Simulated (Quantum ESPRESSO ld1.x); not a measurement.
Bk4+, 93 electrons, occupied as [Rn] 5f7. Calculated with ld1.x of Quantum ESPRESSO 7.5: Dirac Kohn-Sham, PBEsol, spin-unpolarised, spherical densities, point nucleus; open shells are shared between the two j in proportion to 2j + 1.

Spin-orbit splittings of the eigenvalues, e(l+1/2) - e(l-1/2), with zeta = 2 splitting/(2l+1) and mean radii in bohr:

[
 {"shell": "2p", "occ.": "6", "splitting (eV)": "5000", "zeta (eV)": "3333", "<r> j=l-1/2": "0.04176", "<r> j=l+1/2": "0.05271"},
 {"shell": "3p", "occ.": "6", "splitting (eV)": "1168", "zeta (eV)": "778.8", "<r> j=l-1/2": "0.1271", "<r> j=l+1/2": "0.1467"},
 {"shell": "3d", "occ.": "10", "splitting (eV)": "229.2", "zeta (eV)": "91.70", "<r> j=l-1/2": "0.1261", "<r> j=l+1/2": "0.1318"},
 {"shell": "4p", "occ.": "6", "splitting (eV)": "312.8", "zeta (eV)": "208.5", "<r> j=l-1/2": "0.2909", "<r> j=l+1/2": "0.3289"},
 {"shell": "4d", "occ.": "10", "splitting (eV)": "56.33", "zeta (eV)": "22.53", "<r> j=l-1/2": "0.3234", "<r> j=l+1/2": "0.3345"},
 {"shell": "4f", "occ.": "14", "splitting (eV)": "15.33", "zeta (eV)": "4.380", "<r> j=l-1/2": "0.3190", "<r> j=l+1/2": "0.3243"},
 {"shell": "5p", "occ.": "6", "splitting (eV)": "79.08", "zeta (eV)": "52.72", "<r> j=l-1/2": "0.6211", "<r> j=l+1/2": "0.7009"},
 {"shell": "5d", "occ.": "10", "splitting (eV)": "11.83", "zeta (eV)": "4.734", "<r> j=l-1/2": "0.7706", "<r> j=l+1/2": "0.7978"},
 {"shell": "5f", "occ.": "7", "splitting (eV)": "1.687", "zeta (eV)": "0.4820", "<r> j=l-1/2": "1.102", "<r> j=l+1/2": "1.128"},
 {"shell": "6p", "occ.": "6", "splitting (eV)": "14.01", "zeta (eV)": "9.337", "<r> j=l-1/2": "1.425", "<r> j=l+1/2": "1.636"}
]

Timing: the run behind this took 1.4 s (wall time) on one thread (processor not recorded).
